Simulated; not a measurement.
Question: All-electron atom: neutral bohrium in [Rn] 5f14 6d5 7s1.5 7p0.5 (fractional occupations, a model configuration). Calculated with a radial shooting solver on a logarithmic mesh with Libxc functionals: scalar-relativistic Kohn-Sham, PBE, spin-polarised, spherical densities, point nucleus; open shells are filled with parallel spins first (spin-orbit coupling, left out, can overturn this in heavy ions). Some entries of the table are withheld. Estimate them.

orbital,occ.,eigenvalue (eV),<r^2> (bohr^2),r(max) (bohr)
1s up,1,-170795.5,0.0001632,0.005884
1s down,1,-170795.5,0.0001632,0.005884
2s up,1,-34006.05,0.002391,0.03729
2s down,1,-34005.94,0.002391,0.03729
2p up,3,-26206.27,0.002397,0.03390
2p down,3,-26206.17,0.002397,0.03390
3s up,1,-8986.461,0.01549,0.1073
3s down,1,-8986.424,0.01549,0.1073
3p up,3,-6894.103,0.01808,0.1147
3p down,3,-6894.066,0.01808,0.1147
3d up,5,-5527.555,0.01533,0.09468
3d down,5,-5527.481,0.01533,0.09468
4s up,1,-2494.110,0.06955,0.2379
4s down,1,-2494.019,0.06955,0.2379
4p up,3,-1817.259,0.08631,0.2632
4p down,3,-1817.177,0.08631,0.2632
4d up,5,-1296.558,0.09308,0.2657
4d down,5,-1296.459,0.09308,0.2657
4f up,7,-794.6161,0.08549,0.2251
4f down,7,-794.5234,0.08548,0.2251
5s up,1,-612.2179,0.2742,0.4777
5s down,1,-611.9971,0.2742,0.4777
5p up,3,-390.9401,0.3642,0.5431
5p down,3,-390.7527,0.3642,0.5431
5d up,5,-206.0849,0.4779,0.6002
5d down,5,-205.9007,0.4773,0.6003
6s up,1,-99.3062,1.235,0.9731
6s down,1,-98.2607,1.218,0.9705
6p up,3,(1),(2),1.193
6p down,3,(3),(4),1.184
5f up,7,-36.8917,0.8228,0.6862
5f down,7,-36.3719,0.8058,0.6857
7s up,1,-8.9373,(5),2.393
6d up,5,-6.2205,5.477,1.668
7s down,0.5,-6.1925,(6),2.441
6d down,0,-3.2124,6.157,1.646
7p up,0.5,-1.9628,25.08,3.608

Answer: 
(1) 6p up eigenvalue (eV): -45.2075
(2) 6p up <r^2> (bohr^2): 2.013
(3) 6p down eigenvalue (eV): -43.0772
(4) 6p down <r^2> (bohr^2): 1.967
(5) 7s up <r^2> (bohr^2): 8.763
(6) 7s down <r^2> (bohr^2): 9.858

Timing: the run behind this took 0.57 s (wall time) on one thread (processor not recorded).
